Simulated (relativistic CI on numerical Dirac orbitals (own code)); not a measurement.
# Sensitivity of the levels of Fr66+ to α and to the nuclear radius

Calculated at this level of theory: Dirac-Coulomb-Breit CI, separate exchange-only KLI orbitals for each configuration, derivatives by finite differences, unscaled Slater integrals, QED left out (own radial code, finite nucleus).

Configuration list (outside the closed core [Ne]): 3s2 3p6 3d3, 3s2 3p5 3d4, 3s 3p6 3d4, 3p6 3d5, 3s2 3p6 3d2 4s, 3s2 3p6 3d2 4p, 3s2 3p6 3d2 4d, 3s2 3p5 3d3 4s. Levels of other configurations are missing.

With x = (α/α₀)² − 1 an excitation energy changes as ω = ω₀ + qx; K = 2q/ω₀ is the relative enhancement. Terms are leading LS components, so labels can repeat. The field-shift factor is F = δν/δ⟨r²⟩ for the transition from the lowest level.

Lowest level 3s2 3p6 3d3 2D_3/2.

```
              Level  ω₀ (cm⁻¹)   q (cm⁻¹)  F (GHz/fm²)
 3s2 3p6 3d3 4F_5/2    1186029  1.311e+06         66.6
 3s2 3p6 3d3 4P_3/2    1247828  1.309e+06         66.5
 3s2 3p6 3d3 2H_9/2    1276591  1.285e+06         67.7
 3s2 3p6 3d3 2G_7/2    1287269  1.302e+06         67.1
 3s2 3p6 3d3 4P_1/2    1303555  1.307e+06         65.8
 3s2 3p6 3d3 2D_5/2    1555682  1.333e+06         69.3
 3s2 3p6 3d3 4F_7/2    2456616  2.614e+06          134
 3s2 3p6 3d3 4F_9/2    2503326  2.609e+06          135
 3s2 3p6 3d3 4P_3/2    2564492  2.628e+06          133
3s2 3p6 3d3 2H_11/2    2592831  2.595e+06          136
 3s2 3p6 3d3 2P_1/2    2594607  2.626e+06          133
 3s2 3p6 3d3 4P_5/2    2600458  2.615e+06          131
 3s2 3p6 3d3 2F_7/2    2694439  2.608e+06          134
```

At this charge energies of transitions that change n are usually good to better than 1 %, and those within a shell (Δn = 0) to a few per cent.

Problem. Which transition from the lowest level has the largest |K|?

Solution. 3s2 3p6 3d3 4F_5/2 at 1186029 cm⁻¹, K = 2.21.
